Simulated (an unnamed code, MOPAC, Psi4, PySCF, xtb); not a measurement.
Two geometries of oxalic acid, SMILES OC(C(O)=O)=O (C2H2O4), relaxed at B3LYP-D3(BJ)/def2-SVP with one dihedral held; other torsions can differ between them too.

Structure A

```
8

O     -1.0088     0.9000    -1.1246
C     -0.7601     0.2456     0.0117
O     -1.5533     0.0606     0.8934
C      0.6995    -0.2461     0.0392
O      0.9476    -0.9010     1.1754
O      1.4928    -0.0611    -0.8423
H     -1.9380     1.1864    -1.0894
H      1.8766    -1.1878     1.1404
```

Structure B

```
8

O     -1.1101     0.6996    -1.1996
C     -0.7334     0.3181     0.0387
O     -1.3817     0.4837     1.0275
C      0.7091    -0.2227     0.0578
O      0.9457    -1.0242     1.0910
O      1.5216     0.1131    -0.7677
H     -0.4629     1.3277    -1.5587
H      1.8825    -1.2871     1.0506
```

Task: Which is lower in energy at the level CCSD(T) on RHF/cc-pVTZ, frozen core // B3LYP-D3(BJ)/def2-SVP (unnamed code), and by how much?

Result: A is lower, by 7.48 kcal/mol (dihedral O3–C2–O1–H7: 0° in A, 120° in B).

E(B) − E(A) in kcal/mol at the other levels, on the same two geometries: B3LYP/def2-TZVP // B3LYP-D3(BJ)/def2-SVP (Psi4) 7.53; B3LYP-D3(BJ)/def2-TZVP // B3LYP-D3(BJ)/def2-SVP (Psi4) 7.40; PBE/def2-TZVP // B3LYP-D3(BJ)/def2-SVP (Psi4) 7.78; PBE-D3(BJ)/def2-TZVP // B3LYP-D3(BJ)/def2-SVP (Psi4) 7.71; r2SCAN/def2-TZVP // B3LYP-D3(BJ)/def2-SVP (Psi4) 7.95; RHF/cc-pVTZ // B3LYP-D3(BJ)/def2-SVP (unnamed code) 6.88; MP2 on RHF/cc-pVTZ, frozen core // B3LYP-D3(BJ)/def2-SVP (unnamed code) 7.97; CCSD on RHF/cc-pVTZ, frozen core // B3LYP-D3(BJ)/def2-SVP (unnamed code) 7.31; PM7, restricted, heats of formation // B3LYP-D3(BJ)/def2-SVP (MOPAC) 5.21; PM3, restricted, heats of formation // B3LYP-D3(BJ)/def2-SVP (MOPAC) 4.85; GFN1-xTB // B3LYP-D3(BJ)/def2-SVP (xtb) 8.42; restricted B3LYP/6-31G*, spherical d // B3LYP-D3(BJ)/def2-SVP (PySCF) 8.60; restricted B3LYP/LANL2DZ // B3LYP-D3(BJ)/def2-SVP (PySCF) 7.51; restricted LDA (SVWN5)/6-31G*, spherical d // B3LYP-D3(BJ)/def2-SVP (PySCF) 9.00; restricted Hartree-Fock/STO-3G // B3LYP-D3(BJ)/def2-SVP (PySCF) 8.14.
